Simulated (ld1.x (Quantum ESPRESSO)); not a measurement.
**At (Z = 85): one change to a TM potential, before and after**

astatine (At), norm-conserving Troullier–Martins (Kleinman–Bylander form), made with ld1.x (Quantum ESPRESSO) 7.5 (LDA (PZ), scalar-relativistic). Core [Xe] 4f14 5d10, reference 6s2 6p3 (charge +2). Waves: 6s (bound): rc 1.40 bohr; 6p (bound): rc 2.15 bohr. Local part: all-electron potential smoothed inside 1.30 bohr (lloc = -1). Core correction: a·sin(br)/r model core inside 0.85 bohr.

All-electron outer shells of the reference configuration (LDA (PZ), scalar-relativistic, ld1.x):

| shell | level (eV) | outermost node (bohr) | outermost maximum (bohr) |
| --- | --- | --- | --- |
| 6s | -37.60 | 0.93 | 1.68 |
| 6p | -23.36 | 1.07 | 2.05 |

Change: local potential all-electron potential smoothed inside 0.94 bohr (lloc = -1).

Cutoffs: the cutoffs (Ry, on a coarse ladder) from which the occupation-weighted sum of valence levels, in a spherical-Bessel basis at the reference potential, stays within 10 and 1 mRy of its value at 400 Ry; they do not see the model core or the augmentation charge, which bear on the density cutoff. Errors are all-electron minus pseudo energies relative to the spin-unpolarised reference configuration.

Task: How do hardness, ghosts and transferability respond?

Result: The potential gets harder (70 Ry and 180 Ry → 90 Ry and 180 Ry); the bound ghosts move from d, p, s to d, f, p, s; the number of tests that count goes from 9 to 8; of the 8 tests that both files solve, the error grows in 2 and shrinks in 2 by more than 15 % and 0.3 meV (median size 6.4 → 6.6 meV); the range in which the p phases agree narrows (upper end 2.7 → 0.6). In the separable form a ghost depends on how the local part lies against the semilocal potential of the channel, so the choice of the local part can create or remove one.

| quantity | base | changed |
| --- | --- | --- |
| cutoff, loose | 70 Ry | 90 Ry |
| cutoff, tight | 180 Ry | 180 Ry |
| loose cutoff by channel (10 mRy a level) | s 45 Ry, p 10 Ry | s 90 Ry, p 6 Ry |
| bound ghosts | s, p, d | s, p, d, f |
| tests counted (converged, no solver errors) | 9 of 9 | 8 of 9 |
| error for 6s2 6p5, meV [ΔE -29.65 eV] | -5.5 | +5.5 |
| error for 6s2 6p4, meV [ΔE -18.96 eV] | +1.4 | +4.2 |
| error for 6s2 6p2, meV [ΔE 27.95 eV] | -31 | -31 |
| error for 6s1 6p5, meV [ΔE -5.32 eV] | -25 | -25 |
| error for 6s1 6p6, meV [ΔE -16.67 eV] | -19 | -15 |
| error for 6s2 6p5.3, meV [ΔE -31.38 eV] | -7.3 | +6.6 |
| error for 6s2 6p3 (spin-polarised), meV [ΔE -1.36 eV] | +4.9 | +3.5 |
| error for 6s2 6p5 (spin-polarised), meV [ΔE -29.76 eV] | -4.7 | +6.6 |
| s: phases at 2.34 bohr within 0.05 rad from the reference energy up to (Ry; the scan ends near 5) | 1.1 | 2.1 |
| p: phases at 2.34 bohr within 0.05 rad from the reference energy up to (Ry; the scan ends near 5) | 2.7 | 0.6 |

Changed file: Tests not counted: 6s2 6p1 (solver errors, printed error +8.9 eV). A true bound ghost makes a file unfit for plane-wave use even where its test errors are small: the radial tests pick states by their node count and pass the ghost by. Where a test does run into it, the solver fails or the error is huge.

Of two timed runs behind this, the shorter took 2.6 s of wall time and the longer 3.2 s, on one thread (processor not recorded).
